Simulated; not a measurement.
An input meant for MoO(NMe2)3 (C₆H₁₈MoN₃O) (charge 0, doublet).

```yaml
crystal:
  periodic: [false, false, false]
  atoms:
    - {symbol: Mo, position_ang: [0.035152, -0.047679, 0.847367]}
    - {symbol: O, position_ang: [-0.020382, -0.359249, 2.527783]}
    - {symbol: N, position_ang: [1.847256, -0.049062, 0.101237]}
    - {symbol: C, position_ang: [2.164372, -0.323393, -1.284081]}
    - {symbol: C, position_ang: [3.005325, 0.332733, 0.885439]}
    - {symbol: H, position_ang: [2.583262, 0.568596, -1.792923]}
    - {symbol: H, position_ang: [1.263447, -0.637297, -1.834413]}
    - {symbol: H, position_ang: [2.917495, -1.134051, -1.372483]}
    - {symbol: H, position_ang: [2.722968, 0.515839, 1.933375]}
    - {symbol: H, position_ang: [3.773481, -0.466870, 0.877704]}
    - {symbol: H, position_ang: [3.483134, 1.252853, 0.491014]}
    - {symbol: N, position_ang: [-0.960576, 1.552787, 0.312443]}
    - {symbol: C, position_ang: [-1.532248, 1.771994, -0.999047]}
    - {symbol: C, position_ang: [-1.106797, 2.694553, 1.194053]}
    - {symbol: H, position_ang: [-2.615695, 2.004832, -0.933453]}
    - {symbol: H, position_ang: [-1.416024, 0.876161, -1.628933]}
    - {symbol: H, position_ang: [-1.046916, 2.622306, -1.520076]}
    - {symbol: H, position_ang: [-0.676442, 2.479927, 2.184277]}
    - {symbol: H, position_ang: [-0.602793, 3.594912, 0.786687]}
    - {symbol: H, position_ang: [-2.175392, 2.952257, 1.339610]}
    - {symbol: N, position_ang: [-0.860576, -1.497351, -0.113870]}
    - {symbol: C, position_ang: [-2.307620, -1.599720, -0.154381]}
    - {symbol: C, position_ang: [-0.219851, -2.787422, -0.294089]}
    - {symbol: H, position_ang: [-2.646915, -1.999230, -1.131550]}
    - {symbol: H, position_ang: [-2.771717, -0.612511, -0.010292]}
    - {symbol: H, position_ang: [-2.698659, -2.277901, 0.632006]}
    - {symbol: H, position_ang: [0.875231, -2.685315, -0.259298]}
    - {symbol: H, position_ang: [-0.519809, -3.513389, 0.489621]}
    - {symbol: H, position_ang: [-0.492721, -3.229300, -1.273737]}
basis:
  gaussian: {orbitals: def2-SVPD}
magnetization: {spin_polarized: true, initial_magnetization: 1}
hamiltonian: {xc: {name: HF}}
correlation: {method: mp2, frozen_orbitals: {Mo: 0}}
output: {forces: true}
```

```sh
$ dft run in.yaml --threads 2 --pin off --events-out ev --progress --plain --max-ram 32768MiB --backend cuda --devices 0, --max-vram 18GiB
```

Output, abridged:

```
Functional definition: HF
Error: "frozen_orbitals" has no count for O
```

In this input frozen orbitals are typed for one element alone, and the program wants a count for each (the count typed has to fit that element's core, too). The input was rejected before any iteration.

The run behind this (29 atoms in its input) lasted 1.2 s of wall time on one NVIDIA H100 GPU, with 2 threads of AMD EPYC 7R13. The host and GPU were shared, so the time is rough. The program was a development build.
